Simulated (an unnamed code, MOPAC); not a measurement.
Species: CsI, charge 0, multiplicity 1. SMILES: [I][Cs]
Structure (B3LYP-D3(BJ)/def2-TZVP (unnamed code) minimum search):
```xyz
2

Cs     0.0000     0.0000    -1.6572
I      0.0000     0.0000     1.7197
```
Charge 0, spin multiplicity 1.

Wanted: vertical ionisation energy to the doublet, in eV. Conventions: LANL2DZ with its own core potentials from Na on; def2 sets with scalar-relativistic core potentials past Kr; UHF or UKS for open shells; each state is the SCF solution reached for its charge and spin; spin-orbit terms left out. Ab initio and DFT rows: single points at B3LYP-D3(BJ) geometries (unnamed code). Semi-empirical rows: differences of heats of formation at the shared geometry for vertical values.

```csv
species,coefficient,"E at B3LYP/LANL2DZ (unnamed code), Eh","E at wB97X-V/def2-TZVPD (unnamed code), Eh","heat of formation at PM6 (MOPAC), kcal/mol"
"charge 1, doublet",+1,-31.07901,-317.65570,125.69
"charge 0, singlet",-1,-31.34472,-317.92917,-40.94
```

 1 Eh = 27.2114 eV and 1 eV = 23.0605 kcal/mol.

### Question
Compute it at each level from the table.

### Answer

- B3LYP/LANL2DZ: the sum of coefficient times E is 0.26571 Eh, or 7.230 eV. Result: 7.23 eV.
- wB97X-V/def2-TZVPD: the sum of coefficient times E is 0.27347 Eh, or 7.441 eV. Result: 7.44 eV.
- PM6: the sum of coefficient times heat of formation is 166.63 kcal/mol, or 7.23 eV.
